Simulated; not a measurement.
Results of a calculation; reference values are marked as such.
Q: The mean radii <r> (bohr) of the occupied orbitals of an atom or ion are listed with their occupations. Level of theory: Dirac Kohn-Sham, PBE, spin-unpolarised, spherical densities, finite nucleus; Fermi nuclear charge, rms radius of each element as measured or else 0.836 A^(1/3) + 0.57 fm (a radial shooting solver on a logarithmic mesh with Libxc functionals).

| orbital | occ. | <r> |
|---|---|---|
| 1s1/2 | 2 | 0.01388 |
| 2s1/2 | 2 | 0.05750 |
| 2p1/2 | 2 | 0.04660 |
| 2p3/2 | 4 | 0.05669 |
| 3s1/2 | 2 | 0.1496 |
| 3p1/2 | 2 | 0.1406 |
| 3p3/2 | 4 | 0.1588 |
| 3d3/2 | 4 | 0.1370 |
| 3d5/2 | 6 | 0.1424 |
| 4s1/2 | 2 | 0.3258 |
| 4p1/2 | 2 | 0.3242 |
| 4p3/2 | 4 | 0.3605 |
| 4d3/2 | 4 | 0.3578 |
| 4d5/2 | 6 | 0.3688 |
| 4f5/2 | 6 | 0.3596 |
| 4f7/2 | 8 | 0.3651 |
| 5s1/2 | 2 | 0.6830 |
| 5p1/2 | 2 | 0.7117 |
| 5p3/2 | 4 | 0.7908 |
| 5d3/2 | 4 | 0.8907 |
| 5d5/2 | 6 | 0.9189 |
| 6s1/2 | 2 | 1.492 |
| 6p1/2 | 2 | 1.647 |
| 6p3/2 | 3 | 1.840 |
| 5f5/2 | 2 | 1.411 |

Name the element and its charge.

A: Z = 91, protactinium, charge +4: Pa4+ in [Hg] 5f(5/2: 2, 7/2: 0) 6p(1/2: 2, 3/2: 3). The 1s radius gives Z: for a bare nucleus <r> = (2 gamma + 1)/(2Z) with gamma = sqrt(1 - (Z/c)^2), 0.01371 bohr for Z = 91, and screening makes it slightly larger (0.01388 here). The occupations add up to 87, and the charge is Z minus that.

Cost: the run behind this took 0.2 s of wall time on one thread (processor not recorded).
